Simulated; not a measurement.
All numbers were calculated with an electronic-structure code.

Basis-set series for CH$_{5}$BClFSSi (`BCS[SiH](F)Cl`). The species carries charge 0 and has multiplicity 1. The structure was optimised at the PBE0-D4/def2-TZVP level. It is one conformer, not always the lowest.

Cartesian coordinates in Å:
```
B 0.4163 -0.2432 -1.3875
C -0.9239 0.4870 -1.1218
S -0.9385 -0.9334 0.0753
Si 0.3775 -0.2661 1.6257
F -0.2720 -0.8153 2.9677
Cl 0.4544 1.7600 1.7388
H 0.5102 -1.0682 -2.2447
H 1.3976 0.1517 -0.8147
H -0.9790 1.4325 -0.5926
H -1.7731 0.3233 -1.7807
H 1.7305 -0.8283 1.5344
```

| functional | basis | functions | energy (Eh) | HOMO (eV) | LUMO (eV) |
| --- | --- | --- | --- | --- | --- |
| PBE0-D4 | def2-TZVPP | 289 | -1313.34766 | -8.35 | -0.86 |
| PBE0-D4 | def2-QZVPP | 531 | -1313.39264 | -8.36 | -0.94 |
| ωB97M-V | def2-TZVPP | 289 | -1313.80739 | -10.49 | 1.09 |
| ωB97M-V | def2-QZVPP | 531 | -1313.84963 | -10.50 | 0.87 |

(1) Give the rows for def2-SVP. (Estimate.)

Results:

(1) The calculation gave: 
| functional | basis | functions | energy (Eh) | HOMO (eV) | LUMO (eV) |
| --- | --- | --- | --- | --- | --- |
| PBE0-D4 | def2-SVP | 121 | -1312.74030 | -8.37 | -0.57 |
| ωB97M-V | def2-SVP | 121 | -1313.19620 | -10.48 | 1.52 |

Positive LUMOs are unbound and depend on the basis.

Wall-clock times of runs on this molecule (11 atoms): PBE0-D4/def2-SVP single point, 1.8 s; wB97M-V/def2-SVP single point, 7.5 s; B97M-V/def2-TZVPP single point, 16 s; wB97M-V/def2-TZVPP single point, 18 s; wB97M-V/def2-QZVPP single point, 36 s; PBE0-D4/def2-TZVP vibrational analysis, 4.2 min. They ran on 4 threads of Arm Neoverse V1. The hosts were shared, so the times are rough. The program was a development build.
